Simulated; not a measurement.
Consider the formal exchange of groups at the Se–C bond: `CC(=N)[SeH]` + `C1=NCO1` → `[SeH]C1=NCO1` + `CC=N`.

Program: an electronic-structure code. Geometries: PBE0-D4/def2-TZVP. ΔE: electronic, gas phase. CCSD(T)/CBS adds triple-zeta CCSD(T) − MP2 to the extrapolated MP2 energy (def2 sets, frozen cores). DFT in def2-TZVPP. B3LYP here is the variant with VWN-RPA as its local correlation; programs differ in this. For Se outer-core shells are correlated without core-valence functions, which leaves a few kJ/mol of doubt a bond. Scalar relativity is left out up to krypton. One conformer a species, not always the lowest.

Problem. Is it downhill or uphill in electronic energy at CCSD(T)/CBS, and by how much? (Best estimate.)

Solution. The program gave: Uphill: ΔE = +3.5 kcal/mol.

Problem. What do these levels give: B3LYP-D4, ωB97X-V, ωB97M-V, PBE, B3LYP, SCS-MP2/def2-TZVPP, CCSD/def2-TZVPP, CCSD(T)/def2-TZVPP, HF/def2-QZVPP, MP2/def2-QZVPP, SCS-MP2/def2-QZVPP, MP2/CBS(def2)? (Best estimate.)

Solution. The program gave: B3LYP-D4 3.2, ωB97X-V 2.6, ωB97M-V 2.7, PBE 3.5, B3LYP 2.7, SCS-MP2/def2-TZVPP 2.9, CCSD/def2-TZVPP 2.7, CCSD(T)/def2-TZVPP 3.1, HF/def2-QZVPP 1.8, MP2/def2-QZVPP 3.5, SCS-MP2/def2-QZVPP 3.1, MP2/CBS(def2) 3.6 kcal/mol.

Largest T1 diagnostic among the species: 0.015.

In def2-TZVPP, CCSD(T) changes the Hartree–Fock value by +1.3 kcal/mol (the triples alone add +0.3 kcal/mol) and MP2 changes it by +1.5 kcal/mol.

Wall times of runs on species here (7 to 9 atoms): PBE0-D4/def2-TZVPP single point (4 runs), 1.1 to 2.7 s each; B97M-V/def2-TZVPP single point (3 runs), 2.7 to 7 s each; MP2/def2-QZVPP single point (4 runs), 6.5 to 18 s each; PBE0-D4/def2-TZVP vibrational analysis (3 runs), 29 to 84 s each. They ran on 2 to 4 threads of Arm Neoverse V1 or Arm Neoverse V2 (where recorded). Some hosts were shared, so the times are rough. The program was a development build.
